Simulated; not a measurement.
Consider the substitution at a C–Se bond: `OC[Se]CF` + `CCO` → `CCOCF` + `OC[SeH]`.

Program: an electronic-structure code. Geometries: PBE0-D4/def2-TZVP. ΔE: electronic, gas phase. CCSD(T)/CBS is the MP2 limit (def2-TZVPP, def2-QZVPP) plus CCSD(T) − MP2 in def2-TZVPP, frozen cores. Functionals use def2-TZVPP. For Se outer-core shells are correlated without core-valence functions, which leaves a few kJ/mol of doubt a bond. Scalar relativity is left out up to krypton. Each species was taken in one conformer, which may not be the lowest.

Question: Is it downhill or uphill in electronic energy at CCSD(T)/CBS, and by how much? (An estimate is asked.)

Answer: The calculation gave: Nearly level: ΔE = +1.8 kJ/mol.

Question: What do these levels give: PBE0-D4, HF/def2-TZVPP, MP2/def2-TZVPP, HF/def2-QZVPP, MP2/def2-QZVPP, CCSD/CBS(def2)? (An estimate is asked.)

Answer: the program gave: PBE0-D4 -0.1, HF/def2-TZVPP -18.3, MP2/def2-TZVPP 4.0, HF/def2-QZVPP -18.3, MP2/def2-QZVPP 6.0, CCSD/CBS(def2) -0.2 kJ/mol.

Largest T1 diagnostic among the species: 0.011.

In def2-TZVPP, CCSD(T) changes the Hartree–Fock value by +16.5 kJ/mol (the triples alone add +2.0 kJ/mol) and MP2 changes it by +22.2 kJ/mol. From PBE to PBE0 (25 % exact exchange), in def2-TZVPP and without D4, ΔE moves by −3.1 kJ/mol.

Wall times of runs on species here (7 to 12 atoms): PBE0-D4/def2-TZVPP single point (4 runs), 1.9 to 3 s each; CCSD(T)/def2-TZVPP single point (4 runs), 30 s to 2.5 min each. They ran on 2 to 4 threads of Arm Neoverse V2 or Intel Xeon Platinum 8259CL (where recorded). Some hosts were shared, and the program was a development build.
